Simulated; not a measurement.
Reaction (formal exchange of groups at a B–N bond): `NBO[SiH3]` + `C=O` → `O=CBO[SiH3]` + NH₃

Calculated with an electronic-structure code (gas phase, PBE0-D4/def2-TZVP geometries, no zero-point term in ΔE). CCSD(T)/CBS adds triple-zeta CCSD(T) − MP2 to the extrapolated MP2 energy (def2 sets, frozen cores). This one scheme is used for every species. DFT in def2-TZVPP. One conformer a species, not always the lowest.

CCSD(T)/CBS gives +1.24 eV.

Problem. Another level gave +1.32 eV. Which?
A. BLYP/def2-TZVPP
B. BHLYP/def2-TZVPP
C. HF/def2-TZVPP
D. PBE-D4/def2-TZVPP

Solution. A. BLYP 1.32, BHLYP 1.37, PBE-D4 1.24, HF/def2-TZVPP 1.43 eV.

Largest T1 diagnostic among the species: 0.015.

In def2-TZVPP, CCSD(T) changes the Hartree–Fock value by −0.17 eV (the triples alone add −0.03 eV) and MP2 changes it by −0.14 eV. The D4 term adds −0.05 eV with B3LYP and −0.03 eV with PBE0; it sums over pairs of atoms, weighted by their polarisabilities, and B3LYP, whose exchange is more repulsive, gets the larger term. At CCSD(T), def2-SVP lies +0.09 eV from the extrapolated value and def2-TZVPP +0.02 eV.

B3LYP here is the variant with VWN-RPA as its local correlation; programs differ in this.

CCSD(T)/CBS has its own doubt, a few kJ/mol and more with outer-core shells, so smaller differences from it don't rank the levels.

Wall times of runs on species here (4 to 10 atoms): PBE0-D4/def2-TZVPP single point (4 runs), 0.35 to 2.3 s each; PBE0-D4/def2-TZVP vibrational analysis (4 runs), 4 s to 1.9 min each. They ran on 2 to 4 threads of AMD EPYC 7R13 (where recorded). Some hosts were shared, and the program was a development build.
